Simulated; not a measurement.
Isolated molecules relaxed with PBE0-D4/def2-TZVP; ΔE leaves out vibrations. CCSD(T)/CBS adds triple-zeta CCSD(T) − MP2 to the extrapolated MP2 energy (def2 sets, frozen cores). For Ge outer-core shells are correlated without core-valence functions, which leaves a few kJ/mol of doubt a bond. Scalar relativity is left out up to krypton. One conformer a species, not always the lowest.

Consider the redistribution: `CC(C)(C)[N]([SiH3])[GeH3]` + `CO[SiH2][SiH3]` → `CO[SiH2][GeH3]` + `CC(C)(C)N([SiH3])[SiH3]`.

```
                    species  MP2/def2-QZVPP energy (Eh)
`CC(C)(C)[N]([SiH3])[GeH3]`                 -2580.77351
           `CO[SiH2][SiH3]`                  -696.08648
           `CO[SiH2][GeH3]`                 -2482.93763
  `CC(C)(C)N([SiH3])[SiH3]`                  -793.94466
```

Question: Work out ΔE.

Answer: ΔE = (-2482.93763) + (-793.94466) − (-2580.77351) − (-696.08648) = -0.02230 Eh = -58.5 kJ/mol. CCSD(T)/CBS gives -56.9 kJ/mol.

Largest T1 diagnostic among the species: 0.012.

From BLYP to BHLYP (50 % exact exchange), in def2-TZVPP and without D4, ΔE moves by −3.2 kJ/mol. At CCSD(T), def2-SVP lies +9.0 kJ/mol from the extrapolated value and def2-TZVPP +2.9 kJ/mol.

Wall times of runs on species here: PBE0-D4/def2-TZVP vibrational analysis (2 runs), 2.8 to 2.9 min each. They ran on 4 threads of Arm Neoverse V1 (where recorded). Some shared hosts; development build.
